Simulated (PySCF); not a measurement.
## Telling isomers of C7H10O2 apart by NMR

Theory: geometry: GFN2-xTB, NMR shieldings at PBE0/pcSseg-1/GIAO, in PySCF 2.14.0 with density-fitted response routines (single conformer, gas phase, relativity neglected, equivalent nuclei averaged).

Referencing at the same level of theory: TMS for ¹H and ¹³C. Where no couplings were computed, multiplicities follow the n + 1 count of equivalent neighbours, and m marks all less simple cases (inequivalent or close neighbours, rings, F or P nearby). Shifts are as computed. Against solution values, carbons near 30 ppm lie about +3 ppm off and those near 130 ppm about +5 ppm. Of 1211 compounds with measured shifts, 218 miss one by over three times the rms of a fit or turn the order of signals round; such compounds aren't used in these exercises.

(1) Tabulate the signals of `CCOC1=COC=CC1`, `C[C@H]1C[C@]2(COC2=O)C1` and their relative energies.

(2) What is the quickest way to tell CCOC1=COC=CC1 from C[C@H]1C[C@]2(COC2=O)C1?

## Answers

(1) 
```tsv
SMILES	carbon types	δC	δH	E rel. (kcal/mol)
CCOC1=COC=CC1	1×C 3×CH 2×CH2 1×CH3	147.3, 147.3, 124.6, 103.6, 64.5, 29.2, 17.4	6.41 (d, 1H), 6.04 (s, 1H), 4.81 (m, 1H), 3.63 (q, 2H), 3.10 (m, 2H), 1.40 (t, 3H)	17.3
C[C@H]1C[C@]2(COC2=O)C1	2×C 1×CH 3×CH2 1×CH3	179.6, 72.6, 55.6, 33.6, 24.9, 22.8	4.07 (s, 2H), 2.43 (m, 2H), 2.05 (m, 1H), 2.01 (m, 2H), 1.36 (d, 3H)	0.0
```

Energies are electronic energies at PBE0/pcSseg-1 on these geometries, without zero-point or thermal terms, each for the one conformer computed, which needn't be the lowest.

(2) Count the carbon signals: 7 against 6. The first has an alkene carbon bearing oxygen (CH) at 147.3 ppm, the second a quaternary sp3 carbon α to a carbonyl (C) at 55.6 ppm. Their most deshielded carbons lie at 147.3 and 179.6 ppm. In the proton spectra the most deshielded non-exchanging signals are 6.41 (d, 1H) and 4.07 (s, 2H).

Of two timed runs behind this (PBE0/pcSseg-1 NMR shielding; inputs of 19 atoms), the shorter took 39 s of wall time and the longer 42 s, on one thread of Arm Neoverse V1 or Arm Neoverse V2. The hosts were shared with other jobs.
